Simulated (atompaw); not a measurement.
**Pseudopotential generation for ruthenium (Ru): PAW (atompaw), LDA (PW92), scalar-relativistic.**

```json
{
 "Element": "Ru (Z = 44)",
 "Generator": "atompaw 4.2.0.5",
 "Type": "PAW",
 "Functional": "LDA (PW92)",
 "Relativity": "scalar-relativistic",
 "Frozen core": "[Kr]",
 "Valence charge": "8",
 "Reference configuration": "4d7 5s1 5p0",
 "Partial waves": "5s (bound): rc 3.00 bohr; 5s channel at 0.1 Ry: rc 2.10 bohr; 5p (bound, empty): rc 3.00 bohr; 5p channel at 0.55 Ry: rc 3.00 bohr; 4d (bound): rc 3.00 bohr; 4d channel at 0.45 Ry: rc 1.65 bohr",
 "Local potential": "troulliermartins scheme with l = 3 at 0 Ry, radius 2.25 bohr",
 "Core correction": "smooth core density matched at 2.85 bohr",
 "Augmentation charge": "gaussian compensation charge, radius 2.30 bohr; PAW radius 3.00 bohr; waves and projectors: custom polynom2 7 10 vanderbiltortho"
}
```

All-electron outer shells of the reference configuration (LDA (PW92), scalar-relativistic, ld1.x):

```json
{"shell": "4s", "level (eV)": "-76.44", "outermost node (bohr)": "0.48", "outermost maximum (bohr)": "0.91"}
{"shell": "4p", "level (eV)": "-46.53", "outermost node (bohr)": "0.49", "outermost maximum (bohr)": "0.98"}
{"shell": "4d", "level (eV)": "-5.40", "outermost node (bohr)": "0.48", "outermost maximum (bohr)": "1.21"}
{"shell": "5s", "level (eV)": "-4.51", "outermost node (bohr)": "1.24", "outermost maximum (bohr)": "2.73"}
{"shell": "5p", "level (eV)": "-1.03", "outermost node (bohr)": "1.41", "outermost maximum (bohr)": "3.82"}
```

Q: Is a potential produced?

A: No. atompaw 4.2.0.5 stopped with "atompaw: The overlap operator has at least one negative eigenvalue!": the overlap operator built from these waves and projectors is not positive definite.

Timing: the atompaw run behind this lasted 2.5 s of wall time on one thread (processor not recorded).
